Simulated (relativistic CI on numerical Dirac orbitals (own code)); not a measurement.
Slater and spin-orbit integrals, Ac LXVII

Computed by Dirac-Coulomb-Breit CI, orbitals from a KLI potential per configuration, QED by a radiative potential, unscaled Slater integrals (own radial code, finite nucleus).

Slater integrals F^k, G^k are unscaled and averaged over j, outside the closed core [Ne]; ζ comes from projecting the Hamiltonian with its Breit term on Σ l·s of the shell.

- 3s2 3p6 3d5: F^2(3d,3d) = 757190, F^4(3d,3d) = 489330, ζ(3d) = 554190 cm⁻¹; <r>(3d) = 0.135, <r^2>(3d) = 0.0211 (bohr units).
- 3s2 3p5 3d6: ζ(3p) = 4.3834e+06, F^2(3d,3d) = 756410, F^4(3d,3d) = 488800, F^2(3p,3d) = 655410, G^1(3p,3d) = 694590, G^3(3p,3d) = 463750, ζ(3d) = 550870 cm⁻¹; <r>(3p) = 0.1494, <r^2>(3p) = 0.026, <r>(3d) = 0.1351, <r^2>(3d) = 0.02114 (bohr units).
- 3s2 3p4 3d7: F^2(3p,3p) = 646180, ζ(3p) = 4.3821e+06, F^2(3d,3d) = 755610, F^4(3d,3d) = 488250, F^2(3p,3d) = 655050, G^1(3p,3d) = 694640, G^3(3p,3d) = 463660, ζ(3d) = 547560 cm⁻¹; <r>(3p) = 0.1495, <r^2>(3p) = 0.02603, <r>(3d) = 0.1353, <r^2>(3d) = 0.02118 (bohr units).

Question: Give the Racah parameters of the d shell in 3s2 3p6 3d5.

Answer: B = F²/49 − 5F⁴/441 = 9905 cm⁻¹ and C = 35F⁴/441 = 38835 cm⁻¹.

Averages of the first 10 configurations, taken without configuration mixing, which lowers the lowest level and can move excited configurations by several eV; other configurations of the list can lie among them:

```tsv
Configuration	Parity	States	Average energy above the lowest level (eV)
3s2 3p6 3d5	even	252	353.3
3s2 3p5 3d6	odd	1260	1150.6
3s2 3p4 3d7	even	1800	1958.6
3s 3p6 3d6	even	420	2007.1
3p6 3d7	even	120	3675.2
3s 3p5 3d7	odd	1440	2802.4
3s2 3p6 3d4 4s	even	420	3245.3
3s2 3p6 3d4 4p	odd	1260	3573.6
3s2 3p4 3d6 4s	even	6300	4826.0
3s2 3p5 3d5 4s	odd	3024	4030.3
```

Timing: the calculation behind this needed 2 s of wall time on one thread (processor not recorded).
